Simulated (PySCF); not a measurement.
A series of related molecules.

All values: PBE0/def2-SVPD (PySCF) at GFN2-xTB geometries, gas phase, one conformer each. Core orbitals are frozen in the response; Δα² is half the sum of the squared differences of the principal polarisabilities.

Task: Rank by polarisability anisotropy Δα, lowest first.
A. `[O:1]=[C:2]([SiH3:3])[CH2:4][CH2:5][F:6]` with O1–C2–C4–C5 117°, C2–C4–C5–F6 66°
B. `[O:1]=[C:2]([SiH3:3])/[CH:4]=[CH:5]\[Cl:6]` with O1–C2–C4–C5 179°
C. `[O:1]=[C:2]([SiH3:3])[CH2:4]/[CH:5]=[CH:6]\[F:7]` with O1–C2–C4–C5 -15°, C2–C4–C5–C6 -127°
D. `[CH2:1]=[CH:2][C:3](=[O:4])[SiH3:5]` with C1–C2–C3–O4 -174°
E. `[CH3:1][CH2:2][SiH2:3][C:4](=[O:5])/[CH:6]=[CH:7]\[F:8]` with C1–C2–Si3–C4 -65°, C2–Si3–C4–O5 -3°, Si3–C4–C6–C7 3°

Result: A (2.48 Å³), D (4.25 Å³), C (5.09 Å³), E (5.63 Å³), B (5.95 Å³).

Task: Rank by HOMO–LUMO gap, highest first.
A. `C(C/C=C\F)(=O)[SiH3]`
B. `O=C1C=C(F)[SiH2]1`
C. `O=C([SiH3])/C=C\Cl`
D. `O=C([SiH3])/C=C\F`

Result: A (5.64 eV), B (5.30 eV), D (4.99 eV), C (4.83 eV).

All values together:

```csv
SMILES,change,formula,μ (D),HOMO (eV),LUMO (eV),α (Å³),Δα (Å³),electrons,α per electron (Å³)
O=C([SiH3])/C=C\F,parent,C3H5FOSi,2.97,-7.12,-2.13,10.11,4.37,54,0.187
C=CC(=O)[SiH3],terminal F group replaced by H,C3H6OSi,3.08,-7.06,-2.14,10.05,4.25,46,0.218
O=C1C=C(F)[SiH2]1,ring closed by a new C-Si bond,C3H3FOSi,2.26,-7.03,-1.73,9.44,4.39,52,0.181
O=C([SiH3])C/C=C\F,CH2 inserted into a C-C bond,C4H7FOSi,1.60,-6.98,-1.34,11.96,5.09,62,0.193
O=C([SiH3])/C=C\Cl,F replaced by Cl,C3H5ClOSi,2.91,-7.19,-2.36,12.01,5.95,62,0.194
O=C([SiH3])CCF,H2 added to a C-C multiple bond,C3H7FOSi,2.22,-6.98,-1.44,10.05,2.48,56,0.179
CC[SiH2]C(=O)/C=C\F,H on Si replaced by C2H5,C5H9FOSi,2.20,-6.99,-2.05,13.57,5.63,70,0.194
```

Conformers: `[O:1]=[C:2]([SiH3:3])/[CH:4]=[CH:5]\[F:6]` with O1–C2–C4–C5 180°; `[CH2:1]=[CH:2][C:3](=[O:4])[SiH3:5]` with C1–C2–C3–O4 -174°; `[O:1]=[C:2]([SiH3:3])[CH2:4]/[CH:5]=[CH:6]\[F:7]` with O1–C2–C4–C5 -15°, C2–C4–C5–C6 -127°; `[O:1]=[C:2]([SiH3:3])/[CH:4]=[CH:5]\[Cl:6]` with O1–C2–C4–C5 179°; `[O:1]=[C:2]([SiH3:3])[CH2:4][CH2:5][F:6]` with O1–C2–C4–C5 117°, C2–C4–C5–F6 66°; `[CH3:1][CH2:2][SiH2:3][C:4](=[O:5])/[CH:6]=[CH:7]\[F:8]` with C1–C2–Si3–C4 -65°, C2–Si3–C4–O5 -3°, Si3–C4–C6–C7 3°.

Task: Give the shifts from the parent, `O=C([SiH3])/C=C\F`.

Result: 
| SMILES | change in μ (D) | change in HOMO (eV) | change in LUMO (eV) | change in mean α (Å³) |
| --- | --- | --- | --- | --- |
| C=CC(=O)[SiH3] | +0.11 | +0.06 | -0.01 | -0.06 |
| O=C1C=C(F)[SiH2]1 | -0.71 | +0.09 | +0.40 | -0.67 |
| O=C([SiH3])C/C=C\F | -1.37 | +0.14 | +0.79 | +1.85 |
| O=C([SiH3])/C=C\Cl | -0.06 | -0.07 | -0.23 | +1.90 |
| O=C([SiH3])CCF | -0.75 | +0.14 | +0.69 | -0.06 |
| CC[SiH2]C(=O)/C=C\F | -0.77 | +0.13 | +0.08 | +3.46 |

Task: How closely does the mean polarisability follow the number of electrons in this set?

Result: The correlation coefficient is 0.91; α per electron runs from 0.179 to 0.218 Å³.

Run times: 7 timed runs behind this (TDDFT PBE0/def2-SVPD; inputs of 9 to 17 atoms) took 44 s to 2 min of wall time each (median 48 s), on one thread of Intel Xeon at 2.5 GHz. The hosts were shared, so the times are rough.
